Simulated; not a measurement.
Reactions of B$_{2}$H$_{4}$SSi (`B[SiH]1BS1`).

Program: an electronic-structure code. Geometries: PBE0-D4/def2-TZVP. ΔE: electronic, gas phase. CCSD(T)/CBS adds triple-zeta CCSD(T) − MP2 to the extrapolated MP2 energy (def2 sets, frozen cores). This one scheme is used for every species. Functionals use def2-TZVPP. For As, Se outer-core shells are correlated without core-valence functions, which leaves a few kJ/mol of doubt a bond. Scalar relativity is left out up to krypton. One conformer a species, not always the lowest. Close contacts that the SMILES don't draw, and that count in the energies: Cl···B 2.25 Å in `B[SiH2][SiH](C)Cl`.

```tsv
reaction	MP2/CBS(def2) (kcal/mol)	CCSD/CBS(def2) (kcal/mol)	PBE-D4 (kcal/mol)	B2PLYP (kcal/mol)
`B[SiH]1BS1` + `N=C=O` → `BN=C=O` + `B1[SiH2]S1`	-28.8	-27.8	-24.6	-28.9
`B[SiH]1BS1` + `CO[SiH2][AlH2]` → `BCO[SiH2][AlH2]` + `B1[SiH2]S1`	0.0	0.3	2.5	0.8
`B[SiH]1BS1` + `CBO` → `B1[SiH2]S1` + `BCBO`	-5.0	-4.2	-1.2	-3.6
`B[SiH]1BS1` + `CC(O)[SiH3]` → `BOC(C)[SiH3]` + `B1[SiH2]S1`	-38.1	-37.1	-33.8	-38.1
`B[SiH]1BS1` + `CC(C)=CF` → `B/C(C)=C/F` + `C[SiH]1BS1`	-20.5	-18.1	-16.5	-18.9
`B[SiH]1BS1` + `SC[SiH2][SeH]` → `[SeH][SiH]1BS1` + `B[SiH2]CS`	4.4	3.8	5.5	4.2
`B[SiH]1BS1` + `C[SiH2][SiH](C)Cl` → `B[SiH2][SiH](C)Cl` + `C[SiH]1BS1`	1.7	4.4	1.0	4.6
`B[SiH]1BS1` + `N[AsH2]` → `B[AsH]N` + `B1[SiH2]S1`	-6.8	-5.7	-3.5	-4.9
`B[SiH]1BS1` + `CC(O)[SeH]` → `B[Se]C(C)O` + `B1[SiH2]S1`	-29.8	-27.3	-26.5	-27.8
`B[SiH]1BS1` + H–F → `BF` + `B1[SiH2]S1`	-34.8	-35.0	-31.2	-37.1
```

**Question.** Give the CCSD(T)/CBS values in the same order. (Estimate.)

**Answer.** The program gave: -27.0, 0.8, -3.7, -36.8, -18.0, 4.4, 3.2, -5.6, -27.8, -34.1 kcal/mol.

Largest T1 diagnostic: 0.020, for `B[SiH]1BS1`.

Wall-clock times of runs on species here (2 to 14 atoms): PBE-D4/def2-TZVPP single point (24 runs), 0.2 to 5 s each on 2 to 4 threads, plus one NVIDIA H100 GPU for one of the runs; PBE0-D4/def2-TZVP vibrational analysis (17 runs), 1.2 s to 3.8 min each on 2 to 4 threads. They ran on various AMD EPYC, Arm Neoverse and Intel Xeon processors (where recorded). Some hosts and some GPUs were shared with other jobs. The program was a development build.
